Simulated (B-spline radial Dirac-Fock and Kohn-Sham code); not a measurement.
# X-ray scattering factor of Kr²⁺

System: the Kr²⁺ ion, [Ar] 3d10 4s2 4p4, inside a Watson sphere of charge -2 and radius 3 Å (a model of the Madelung potential; inside it an electron's potential energy is raised by 9.6 eV).

Model: configuration-average Dirac-Fock orbitals. Program: a B-spline atomic structure program. f₀ is the Fourier transform of the spherical electron density, S the Waller-Hartree incoherent function, and s = sin θ/λ.

```
s (Å⁻¹)      f₀       S
      0  34.000   0.000
   0.05  33.534   0.536
    0.1  32.249   1.909
   0.15  30.429   3.641
    0.2  28.398   5.372
   0.25  26.401   6.964
    0.3  24.569   8.401
   0.35  22.933   9.695
    0.4  21.469  10.870
   0.45  20.133  11.951
    0.5  18.889  12.961
    0.6  16.585  14.827
    0.7  14.490  16.525
    0.8  12.633  18.068
    0.9  11.049  19.465
      1   9.748  20.726
    1.1   8.710  21.857
    1.2   7.898  22.865
    1.4   6.774  24.547
    1.6   6.057  25.866
    1.8   5.528  26.924
      2   5.070  27.798
    2.5   4.005  29.456
      3   3.072  30.588
    3.5   2.367  31.352
      4   1.889  31.872
      5   1.384  32.525
      6   1.154  32.942
```

f₀ starts at the number of electrons, 34, and has fallen to half at s ≈ 0.58 Å⁻¹. The sum of ⟨r²⟩ over the electrons is 25.88 bohr².

Values without a named source are computed, but for edge energies of neutral atoms, which are taken from tables.
